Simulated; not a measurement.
Problem. Predict a relaxed structure of Cu(py)(OtBu) (C9H14CuNO), charge 0, singlet, at PBE-D4/def2-SVP.

Solution. 
```xyz
26

Cu   -0.1449   -0.2673    0.6373
N    -1.2621    1.1131    1.2012
C    -1.5435    2.1689    0.3864
C    -2.3779    3.2180    0.7756
C    -2.9572    3.1978    2.0554
C    -2.6697    2.1107    2.8982
C    -1.8264    1.0962    2.4425
H    -1.0716    2.1523   -0.6081
H    -2.5675    4.0443    0.0738
H    -3.6189    4.0110    2.3878
H    -3.0951    2.0417    3.9106
H    -1.5797    0.2306    3.0766
O     0.9022   -1.6558    0.2159
C     1.5658   -1.7517   -1.0199
C     2.5801   -0.5976   -1.1727
C     2.3087   -3.1039   -1.0296
C     0.5514   -1.7068   -2.1831
H     3.1748   -0.6678   -2.1085
H     2.0403    0.3751   -1.1745
H     3.2768   -0.5959   -0.3094
H     3.0218   -3.1435   -0.1812
H     2.8691   -3.2702   -1.9729
H     1.5809   -3.9302   -0.8980
H     0.0243   -0.7267   -2.1801
H    -0.2107   -2.5012   -2.0460
H     1.0289   -1.8411   -3.1773
```
The metal has 2 neighbours: N 1.86 Å, O 1.79 Å. This is one stationary point.

The restricted singlet is unstable towards broken spin symmetry in Hartree–Fock (as tested in another run); at PBE-D4/def2-SVP this wasn't settled.

Cost: the PBE-D4/def2-SVP relaxation behind this (26 atoms in its input) needed 59 s of wall time on one NVIDIA H100 GPU, with 2 threads of AMD EPYC 7R13. Launch command: `dft run in.yaml --threads 2 --pin off --events-out ev --progress --plain --max-ram 32768MiB --backend cuda --devices 0, --max-vram 18GiB`. The host and GPU were shared with other jobs. The program was a development build.
